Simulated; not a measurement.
Basis sets compared for Cu(NH3)(vinyl) (C2H6CuN). Total charge 0; singlet. Geometry PBE0-D4/def2-SVP. The program on 2 threads of Arm Neoverse V1 on a shared host; times are rough, and most runs start from earlier orbitals.

Cartesian coordinates in Å:
```
C -0.867 -0.211 1.225
C -0.707 -1.409 1.812
Cu 0.031 0.411 -0.308
N 0.969 1.066 -1.915
H 0.650 1.996 -2.191
H 0.824 0.453 -2.719
H 1.978 1.130 -1.769
H -1.606 0.442 1.723
H -0.008 -2.166 1.432
H -1.265 -1.712 2.711
```

Another isomer (singlet) lies 0.09 eV lower at PBE0-D4/def2-TZVP; other spin states weren't run for this one.

Binding counts from free atoms (C triplet, Cu doublet, N quartet, H doublet) in the same basis, without a counterpoise term.

```tsv
level	functions	energy (Eh)	HOMO (eV)	LUMO (eV)	binding per atom (eV)	wall time
PBE-D4/def2-SVP	103	-1774.3262	-4.19	-0.95	3.78	1.7 s
PBE0-D4/def2-SVP	103	-1774.3421	-5.28	-0.17	3.68	2.1 s
```

(1) Estimate the rows for PBE-D4/def2-TZVP (with forces), PBE0-D4/def2-TZVP.

## Answers

(1) 
```tsv
level	functions	energy (Eh)	HOMO (eV)	LUMO (eV)	binding per atom (eV)	wall time
PBE-D4/def2-TZVP (with forces)	174	-1774.7351	-4.54	-1.27	3.72	3.3 s
PBE0-D4/def2-TZVP	174	-1774.7367	-5.59	-0.51	3.62	3.7 s
```
